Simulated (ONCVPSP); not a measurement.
## Hardness and transferability of assorted potentials

Generated with ld1.x 7.5 (TM, RRKJ, ultrasoft, PAW), atompaw 4.2 or ONCVPSP 4.0.1. The cutoff is in Ry: for ld1.x and atompaw files where the sum of valence levels is converged to 10 mRy in a Bessel basis, for ONCV files where the hardest occupied wave has 1 mHa per electron of residual kinetic energy. The error is the largest all-electron minus pseudo excitation energy over each file’s own four to seven test configurations (ionisations up to +4, promotions, holes and added fractions of an electron), all of which were solved. The labels leave out finer settings (local radius, basis sizes, second energies), which also bear on the numbers. Spin-polarised tests are not counted. The rows are a selection from randomly drawn settings: files with unsolved tests, undetermined cutoffs or missed reference levels are left out.

A true bound ghost makes a file unfit for plane-wave use even where its test errors are small: the radial tests pick states by their node count and pass the ghost by.

```csv
element,potential,cutoff (Ry),largest error (meV),bound ghosts
Ne,"ONCV, PBE, scalar-relativistic, rc 0.75/1.15/1.20 (spd), local smoothed, core correction no, reference 2s2 2p5, qcut 8.5/13.2/9, projectors 1/3/2",471,+351,none
Co,"ONCV, PBEsol, fully relativistic, rc 2.55/0.70/1.05 (spd), local smoothed, core correction no, reference 3p6 3d7 4s2, qcut 2/13.2/14.8, projectors 2/1/2",164,-126,s
In,"ONCV, PBE, non-relativistic, rc 1.25/1.35/1.65 (spd), local smoothed, core correction yes, reference 4s2 4p6 4d10 5s2, qcut 10.5/9.8/10.9, projectors 3/2/3",80,-0.8,none
Ir,"ONCV, LDA (Perdew-Zunger), scalar-relativistic, rc 1.50/1.35/2.35 (spd), local smoothed, core correction no, reference 5s2 5p6 5d7, qcut 8.8/8.3/5.3, projectors 2/2/2",62,+199,none
Pt,"ONCV, PBE, fully relativistic, rc 1.40/1.10/1.60 (spd), local smoothed, core correction no, reference 5s2 5p6 5d8 6s2, qcut 9.3/9.1/5.7, projectors 3/1/2",84,+5.0,"s, p3/2, p1/2"
Fr,"ONCV, PBEsol, scalar-relativistic, rc 2.85/4.00/3.90 (spd), local smoothed, core correction yes, reference 6s2 6p6 7s0.5 7p0.5, qcut 4.7/3/2.6, projectors 2/2/1",13,-62,none
```

(1) Fill in the row for Pt: ONCV, LDA (Perdew-Wang 92), scalar-relativistic, rc 1.50/1.60/2.45 (spd), local smoothed, core correction yes, reference 5s2 5p6 5d9 6s1, qcut 9.2/9.4/7.3, projectors 2/3/2.

(2) Fill in the row for Ne: ONCV, PBEsol, scalar-relativistic, rc 0.65/0.95/1.00 (spd), local s, core correction yes, reference 2s2 2p4.5, qcut 8.1/13.8/8.5, projectors 0/1/1.

## Answers

(1) cutoff 58 Ry, largest error -29 meV, bound ghosts: none.

(2) cutoff 713 Ry, largest error +44 meV, bound ghosts: none.

Timing: 8 timed runs behind this took 3 to 6.6 s of wall time each (median 5 s), on one thread (processor not recorded).
